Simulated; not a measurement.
Calculated with an electronic-structure code (gas phase, PBE0-D4/def2-TZVP geometries, no zero-point term in ΔE). CCSD(T)/CBS is the MP2 limit (def2-TZVPP, def2-QZVPP) plus CCSD(T) − MP2 in def2-TZVPP, frozen cores. This one scheme is used for every species. For Se outer-core shells are correlated without core-valence functions, which leaves a few kJ/mol of doubt a bond. Scalar relativity is left out up to krypton. Each species was taken in one conformer, which may not be the lowest. Close contacts that the SMILES don't draw, and that count in the energies: Se···Al 2.70 Å in `[AlH2][CH2][SiH2][SeH]`.

Consider the redistribution: `[AlH2][CH2][SiH2][SeH]` + `NBO` → `N[SiH2][SeH]` + `OB[CH2][AlH2]`.

```json
{"species": "`[AlH2][CH2][SiH2][SeH]`", "HF/def2-TZVPP energy (Eh)": "-2972.70250"}
{"species": "`NBO`", "HF/def2-TZVPP energy (Eh)": "-156.49346"}
{"species": "`N[SiH2][SeH]`", "HF/def2-TZVPP energy (Eh)": "-2746.23289"}
{"species": "`OB[CH2][AlH2]`", "HF/def2-TZVPP energy (Eh)": "-382.93958"}
```

(1) Work out ΔE.

Largest T1 diagnostic among the species: 0.012.

Results:

(1) ΔE = (-2746.23289) + (-382.93958) − (-2972.70250) − (-156.49346) = 0.02349 Eh = +0.64 eV. CCSD(T)/CBS gives +0.88 eV.

The D4 term adds +0.09 eV with B3LYP and +0.05 eV with PBE0; it sums over pairs of atoms, weighted by their polarisabilities, and B3LYP, whose exchange is more repulsive, gets the larger term. At CCSD(T), def2-SVP lies +0.07 eV from the extrapolated value and def2-TZVPP −0.00 eV. From BLYP to BHLYP (50 % exact exchange), in def2-TZVPP and without D4, ΔE moves by +0.04 eV.

B3LYP here is the variant with VWN-RPA as its local correlation; programs differ in this.

Wall times of runs on species here (7 to 11 atoms): PBE0-D4/def2-TZVPP single point (4 runs), 1.8 to 3.6 s each on 2 to 4 threads; CCSD(T)/def2-QZVPP single point, 6.5 s on one NVIDIA H100 GPU, with 2 threads; PBE0-D4/def2-TZVP relaxation (4 runs), 15 to 92 s each on 2 to 4 threads; PBE0-D4/def2-TZVP vibrational analysis (4 runs), 62 s to 3.2 min each on 2 to 4 threads. They ran on AMD EPYC 7R13 or Arm Neoverse V1 (where recorded). Some hosts and some GPUs were shared with other jobs. The program was a development build.
